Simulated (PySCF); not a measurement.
The numbers below are computed, except where a source is named.
**C2H9Ge2O2**

C2H9Ge2O2 is a small molecule (built as: Ge site whose three back bonds go to GeH3, OCH3, OCH3), neutral, doublet. The structure, one conformer, was relaxed in the gas phase by PBE0-D3(BJ)/def2-SVP. No frequency run checks that it is a minimum.

SMILES: C[O][Ge]([GeH3])[O]C

```xyz
15

Ge    0.643    0.421    1.087
Ge    2.695   -0.340   -0.081
O    -0.493   -0.953    1.259
C    -1.152   -1.542    0.170
O    -0.087    1.475   -0.170
C    -1.445    1.816   -0.209
H     3.523   -1.201    0.889
H     2.310   -1.181   -1.314
H     3.514    0.887   -0.514
H    -0.833   -1.130   -0.806
H    -0.956   -2.629    0.159
H    -2.244   -1.397    0.249
H    -1.859    1.576   -1.205
H    -1.578    2.898   -0.040
H    -2.049    1.274    0.541
```
Atom numbers follow the order of the file, from 1.

EPR values by unrestricted B3LYP, IGLO-III on C O, def2-TZVP-core on Ge, pcH-1 on H (-core: s and p functions uncontracted, three tight s functions added).

(1) Predict g and the largest hyperfine couplings. Where does the spin sit?

(2) How do the isotropic couplings move with BHandHLYP?

Answers

(1) g = 1.9958, 2.0031, 2.0069. The spin sits on Ge1 (62 %, bonded to 1 Ge + 2 O) by Mulliken populations.
| atom | isotope | isotropic (MHz) | dipolar, principal values (MHz) |
| --- | --- | --- | --- |
| Ge1 | 73Ge | -253.7 | -46.0, 22.0, 24.0 |
| Ge2 | 73Ge | -91.2 | -22.5, 10.8, 11.7 |
| O3 | 17O | -62.3 | -15.9, 7.3, 8.6 |
| H8 | 1H | 63.9 | -3.2, 0.8, 2.5 |
| O5 | 17O | -8.1 | -42.2, 20.7, 21.5 |
| C4 | 13C | 14.1 | -2.1, -1.8, 3.9 |

(2) Ge1 -253.7 to -274.5 MHz, Ge2 -91.2 to -90.4 MHz, O3 -62.3 to -61.8 MHz, H8 63.9 to 64.2 MHz.

Hyperfine couplings lack scalar relativity, which matters from Cu on.

The 2 runs behind this took 16 min in all, one thread each of Arm Neoverse V2 on a shared host, launched as `OMP_NUM_THREADS=1 python cluster_run.py task.json out`.
